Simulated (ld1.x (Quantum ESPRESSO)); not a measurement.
**Pseudopotential generation for Np: TM, PBE, scalar-relativistic.**

```
Element                 : neptunium
Generator               : ld1.x (Quantum ESPRESSO) 7.5
Type                    : norm-conserving Troullier–Martins (Kleinman–Bylander form)
Functional              : PBE
Relativity              : scalar-relativistic
Frozen core             : [Xe] 4f14 5d10
Valence charge          : 15
Reference configuration : 5f4 6s2 6p6 6d1 7s1 7p0 (charge +1)
Partial waves           : 6p (bound): rc 2.50 bohr; 6d (bound): rc 3.60 bohr; 5f (bound): rc 1.80 bohr; 6s (bound): rc 1.35 bohr
Local potential         : the s channel
Core correction         : a·sin(br)/r model core inside 1.40 bohr
```

Occupied shells without a wave of their own: 7s. They enter only through the test configuration that unscreens the potential, and ld1.x also counts them in the model core charge.

- Cutoffs needed: 90 Ry and 140 Ry (the cutoffs (Ry, on a coarse ladder) from which the occupation-weighted sum of valence levels, in a spherical-Bessel basis at the reference potential, stays within 10 and 1 mRy of its value at 400 Ry)
- Ghost test: no extra level below or beside the all-electron valence levels (p, d, f, s tested) (spherical-Bessel basis up to 400 Ry, 20 bohr box)
- Largest excitation error: -394 meV (all-electron minus pseudo) for 5f4 6s2 6p6 6d0 7s0 7p0, out of 7 test configurations

ld1.x takes every shell without a wave as core, so the model core holds the 7s electrons as well and exchange and correlation see them twice. This cancels in the reference configuration, but the file is broken for other ones, and its errors say nothing about a proper core correction.

Cost: the calculation behind this needed 1.9 s of wall time on one thread (processor not recorded).
